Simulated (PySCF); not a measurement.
The aim was a calculation of C2H6O, charge +1, doublet, geometry from GFN2-xTB (a state made from the parent by changing its charge; the spin is typed, not shown lowest) with MP2/3-21G in PySCF.

PySCF was given this input:
```python
from pyscf import gto, scf, mp

mol = gto.M(
    atom='''
C 
C  1 1.486183
O  2 1.347200 1 120.197933
H  1 1.087284 2 111.327202 3 -179.999999
H  1 1.098224 4 108.707237 2 123.623049
H  1 1.098224 4 108.707236 5 112.753902
H  2 1.126268 3 107.101398 1 -129.099463
H  2 1.126268 7 95.759666 3 109.892768
H  3 0.975099 2 116.335460 7 -129.099463
''',
    basis='3-21g',
    charge=1,
    spin=1,
    verbose=3,
)

mf = scf.RHF(mol)
mf.kernel()

pt = mp.MP2(mf)
pt.kernel()
print('E(MP2) = %.10f' % pt.e_tot)
```

What the program printed (banner, timings and long lists left out):

```
converged SCF energy = -152.871223380028

WARN: RMP2 method does not support ROHF method. ROHF object is converted to UHF object and UMP2 method is called.

E(UMP2) = -153.156632876221  E_corr = -0.285409496192299
E(SCS-UMP2) = -153.158962130377  E_corr = -0.287738750348528
E(MP2) = -153.1566328762
```

### Question
Why isn't this the intended calculation, and what should change?

### Answer
A restricted method was typed for an open shell. The run ends without an error, but with the result of another method (an ROHF reference whose orbitals are passed to the UMP2 formula, which is not a proper restricted open-shell MP2): -153.15663 Eh against -153.16091 Eh for the correct input (2.68 kcal/mol). Signs: <S^2> 0.75 in place of 0.76; MP2 correlation energy -0.2854 Eh in place of -0.2850 Eh. Mend: use the unrestricted one.
```diff
-mf = scf.RHF(mol)
+mf = scf.UHF(mol)
 mf.kernel()
```
